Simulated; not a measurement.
Reactions of C3H7ClMgO, SMILES `CC(C)[O][Mg][Cl]`.

Program: an electronic-structure code. Geometries: PBE0-D4/def2-TZVP. ΔE: electronic, gas phase. CCSD(T)/CBS adds triple-zeta CCSD(T) − MP2 to the extrapolated MP2 energy (def2 sets, frozen cores). This one scheme is used for every species. DFT in def2-TZVPP. B3LYP here is the variant with VWN-RPA as its local correlation; programs differ in this. def2 core potentials past Kr. For Ga, In, Mg, Sn outer-core shells are correlated without core-valence functions, which leaves a few kJ/mol of doubt a bond. Scalar relativity is left out up to krypton. One conformer a species, not always the lowest.

| reaction | B3LYP-D4 (kcal/mol) | ωB97M-V (kcal/mol) | MP2/CBS(def2) (kcal/mol) |
| --- | --- | --- | --- |
| `CC(C)[O][Mg][Cl]` + `CC(C)[O][Mg][F]` → `[F][Mg][Cl]` + `CC(C)[O][Mg][O]C(C)C` | 0.9 | 0.9 | 0.6 |
| `CC(C)[O][Mg][Cl]` + `[SiH3]S` → `CC(C)S[SiH3]` + `[OH][Mg][Cl]` | -5.6 | -6.0 | -9.2 |
| `CC(C)[O][Mg][Cl]` + `[SiH3][N]([SiH3])[Zn][Cl]` → `[SiH3][N]([SiH3])[Mg][Cl]` + `CC(C)[O][Zn][Cl]` | 7.3 | 7.3 | 8.1 |
| `CC(C)[O][Mg][Cl]` + `[F][Sn-]1[O]C=CC=[O+]1` → `[Cl][Mg-]1[O]C=CC=[O+]1` + `CC(C)[O][Sn][F]` | -17.3 | -16.6 | -16.0 |
| `CC(C)[O][Mg][Cl]` + `[OH][InH2]` → `CC(C)[O][InH2]` + `[OH][Mg][Cl]` | 0.3 | 0.3 | 0.1 |
| `CC(C)[O][Mg][Cl]` + `C[CH](C)[Al]([Cl])[CH](C)C` → `C[CH](C)[Mg][Cl]` + `CC(C)[O][Al]([Cl])[CH](C)C` | -0.2 | 0.3 | 2.0 |
| `CC(C)[O][Mg][Cl]` + H₂O → `CC(C)[O][Mg][OH]` + HCl | 19.8 | 20.4 | 20.0 |
| `CC(C)[O][Mg][Cl]` + H–F → `CC(C)[O][Mg][F]` + HCl | 4.6 | 5.5 | 6.1 |
| `CC(C)[O][Mg][Cl]` + `C=[CH][Ga]([CH3])[F]` → `CC(C)[O][Mg][F]` + `C=[CH][Ga]([CH3])[Cl]` | -2.4 | -1.7 | -3.7 |
| `CC(C)[O][Mg][Cl]` + `O[SiH]` → `[MgH][Cl]` + `CC(C)O[Si]O` | -14.2 | -15.2 | -10.8 |

(1) Give the CCSD(T)/CBS values in the same order. (Best estimate.)

Largest T1 diagnostic: 0.019, for `[F][Sn-]1[O]C=CC=[O+]1`.

Answers

(1) The calculation gave: 0.5, -6.5, 7.1, -16.5, 0.4, 1.3, 20.2, 6.0, -2.6, -11.0 kcal/mol.

Wall-clock times of runs on species here (2 to 23 atoms): PBE0-D4/def2-TZVPP single point (27 runs), 0.15 to 8 s each on 2 to 6 threads, plus one NVIDIA H100 GPU for 7 of the runs; PBE0-D4/def2-TZVP vibrational analysis (22 runs), 0.8 s to 5.4 min each on 2 to 4 threads, plus one NVIDIA H100 GPU for 2 of the runs. They ran on various AMD EPYC, Arm Neoverse and Intel Xeon processors (where recorded). Some hosts and some GPUs were shared, and the program was a development build.
